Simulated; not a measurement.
C₁₀H₂₀CrN₂O₄²⁺, that is trans-[Cr(NH3)2(acac)2]+ with one electron fewer. Charge 2, multiplicity 5. Geometry PBE-D4/def2-SVP, that of the charge +1 quartet; atoms count from 1.

Cartesian coordinates in Å:
```
Cr 0.0010 -0.0001 0.0004
N -1.8893 0.7276 -0.5331
H -2.5766 0.6561 0.2321
H -2.2642 0.2026 -1.3367
H -1.8289 1.7198 -0.8045
N 1.8913 -0.7275 0.5345
H 2.5776 -0.6603 -0.2317
H 1.8311 -1.7183 0.8112
H 2.2668 -0.1984 1.3349
O 0.8425 1.5557 -0.8136
C 1.4546 1.6212 -1.9491
C 2.1270 2.9337 -2.2438
C 1.5034 0.5620 -2.8833
C 0.8019 -0.6555 -2.7328
C 0.8020 -1.6807 -3.8331
O 0.1180 -0.9705 -1.6833
H 2.6228 2.9481 -3.2308
H 1.3777 3.7511 -2.1966
H 2.8737 3.1539 -1.4524
H 2.0547 0.7258 -3.8184
H 1.3904 -1.3639 -4.7126
H -0.2429 -1.8871 -4.1450
H 1.2036 -2.6404 -3.4461
O -0.8404 -1.5559 0.8138
C -1.4551 -1.6209 1.9479
C -2.1259 -2.9342 2.2429
C -1.5070 -0.5607 2.8810
C -0.8033 0.6558 2.7324
C -0.8050 1.6808 3.8328
O -0.1164 0.9700 1.6846
H -2.6433 -2.9404 3.2187
H -2.8516 -3.1700 1.4370
H -1.3696 -3.7463 2.2242
H -2.0609 -0.7238 3.8147
H -1.4008 1.3671 4.7084
H -1.1982 2.6429 3.4434
H 0.2390 1.8809 4.1520
```

Single mean-field runs in def2-TZVP are fitted with def2-universal-jkfit. At PBE0-D4/def2-TZVP a triplet of charge 2 lies 0.31 eV below the quintet at the same geometry.

Estimate the Mulliken populations of the heavy atoms from the PBE0/def2-TZVP orbitals of the program.


| atom | charge (e) | spin (α − β) | d electrons |
| --- | --- | --- | --- |
| Cr1 | 0.42 | 3.18 | 4.41 |
| N2 | -0.53 | -0.05 | – |
| N6 | -0.53 | -0.05 | – |
| O10 | -0.32 | 0.07 | – |
| C11 | 0.38 | -0.02 | – |
| C12 | -0.36 | 0.00 | – |
| C13 | -0.33 | 0.37 | – |
| C14 | 0.38 | -0.02 | – |
| C15 | -0.36 | 0.00 | – |
| O16 | -0.32 | 0.07 | – |
| O24 | -0.32 | 0.07 | – |
| C25 | 0.38 | -0.02 | – |
| C26 | -0.37 | 0.00 | – |
| C27 | -0.33 | 0.37 | – |
| C28 | 0.38 | -0.02 | – |
| C29 | -0.37 | 0.00 | – |
| O30 | -0.32 | 0.07 | – |
Mulliken values depend strongly on the basis.

Where does the spin sit?

Summed by element: Cr 3.18, N -0.11, H 0.01, O 0.28, C 0.64, of 4 unpaired in all. Largest on single atoms: Cr1 3.18, C13 0.37, C27 0.37.

And the Mayer bond orders between heavy atoms (over 0.3)?

Cr1–N2 0.58 (2.09 Å); Cr1–N6 0.58 (2.09 Å); Cr1–O10 0.64 (1.95 Å); Cr1–O16 0.64 (1.95 Å); Cr1–O24 0.64 (1.95 Å); Cr1–O30 0.64 (1.95 Å); O10–C11 1.36 (1.29 Å); C11–C12 1.01 (1.50 Å); C11–C13 1.25 (1.41 Å); C13–C14 1.25 (1.41 Å); C14–C15 1.01 (1.50 Å); C14–O16 1.36 (1.29 Å); O24–C25 1.36 (1.29 Å); C25–C26 1.01 (1.50 Å); C25–C27 1.25 (1.41 Å); C27–C28 1.25 (1.41 Å); C28–C29 1.01 (1.50 Å); C28–O30 1.36 (1.29 Å).
